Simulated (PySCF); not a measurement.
## Bond energies at HF/def2-TZVPP beside a composite method

PySCF, lowest determinants of a PBE0 search. The composite is CCSD(T) extrapolated to the basis-set limit from two correlation-consistent sets, with core-valence (CV) and scalar-relativistic (SR) terms as its label shows; it has no spin–orbit coupling and nothing beyond (T).

```
species  state (unpaired electrons)  De HF (eV)  De composite (eV)              composite  dissociates to
    AtI      singlet (closed shell)        0.54               1.91        CCSD(T)/CBS(TQ)          At + I
    CsF      singlet (closed shell)        3.12               5.28     CCSD(T)/CBS(DT)+CV          Cs + F
    GeO      singlet (closed shell)        3.17               6.95     CCSD(T)/CBS(DT)+CV          Ge + O
    BrF      singlet (closed shell)        0.45               2.72     CCSD(T)/CBS(TQ)+CV          Br + F
    InP              triplet (π ↑↑)        0.84               1.87        CCSD(T)/CBS(DT)          In + P
    ZnI               doublet (σ ↑)        1.25               1.22        CCSD(T)/CBS(DT)          Zn + I
    AlH      singlet (closed shell)        2.28               3.19  CCSD(T)/CBS(TQ)+CV+SR          Al + H
    HBr      singlet (closed shell)        2.82               4.06     CCSD(T)/CBS(TQ)+CV          H + Br
```

Problem. Does HF bind more or less than the composite, by how much on average, and where is the difference largest?

Solution. HF/def2-TZVPP binds less on average, method and basis taken together: the mean signed difference is -1.59 eV and the mean absolute one 1.60 eV; it is largest for GeO (-3.78 eV).

The molecules are drawn from runs that passed checks on state, spin purity and fit, so the hardest cases are missing and the errors look smaller than over all diatomics.

Correlated steps freeze the inner cores (5 to 24 orbitals); shallow outer-core shells are correlated. UHF and ROHF references stand side by side, which adds small steps between rows. These are scalar-relativistic numbers at best; spin–orbit coupling would shift them, the dissociation energy most. Where the molecule has an RHF reference, its open-shell atoms are computed with UHF. The CCSD T1 diagnostic is raised in GeO, a sign that a single reference may not be enough there. States were picked by a PBE0 search and need not be the measured ground states.
